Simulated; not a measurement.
Correlation energies from several functionals, in hartree. Species: N4+ [He] 2s1; Bh [Rn] 5f14 6d5 7s2; Be3+ 1s1; S+ [Ne] 3s2 3p3; Rb [Kr] 5s1. All-electron calculation, non-relativistic Kohn-Sham, LDA (Slater exchange, Perdew-Wang correlation), spin-polarised, spherical densities, point nucleus. Program: a radial shooting solver on a logarithmic mesh with Libxc functionals. Every spin shell is full or empty, so the densities are truly spherical. Functionals are evaluated on that one density, not self-consistently.

[
 {"functional": "PW92", "N4+": "-0.21435", "Bh": "-11.543", "Be3+": "-0.037597", "S+": "-1.1564", "Rb": "-3.3448"},
 {"functional": "VWN5", "N4+": "-0.21538", "Bh": "-11.588", "Be3+": "-0.037530", "S+": "-1.1624", "Rb": "-3.3599"},
 {"functional": "PBEsol", "N4+": "-0.073729", "Bh": "-7.7626", "Be3+": "-0.0086617", "S+": "-0.63490", "Rb": "-2.0546"},
 {"functional": "P86", "N4+": "-0.065564", "Bh": "-7.8090", "Be3+": "0.0047903", "S+": "-0.61394", "Rb": "-2.0484"},
 {"functional": "PW91", "N4+": "-0.069453", "Bh": "-7.4595", "Be3+": "-0.0080364", "S+": "-0.59531", "Rb": "-1.9498"},
 {"functional": "TPSS", "N4+": "-0.055099", "Bh": "-6.9718", "Be3+": "0", "S+": "-0.54596", "Rb": "-1.7994"},
 {"functional": "revTPSS", "N4+": "-0.057635", "Bh": "-7.0220", "Be3+": "0", "S+": "-0.56037", "Rb": "-1.8268"},
 {"functional": "SCAN", "N4+": "-0.055980", "Bh": "-7.0533", "Be3+": "0", "S+": "-0.53970", "Rb": "-1.7996"},
 {"functional": "r2SCAN", "N4+": "-0.056080", "Bh": "-7.0552", "Be3+": "0", "S+": "-0.54479", "Rb": "-1.8146"},
 {"functional": "Tao-Mo", "N4+": "-0.039703", "Bh": "-6.8538", "Be3+": "0", "S+": "-0.49397", "Rb": "-1.7182"}
]

Timing: 5 timed runs behind this took 0.09 to 0.51 s of wall time each (median 0.18 s), on one thread (processor not recorded).
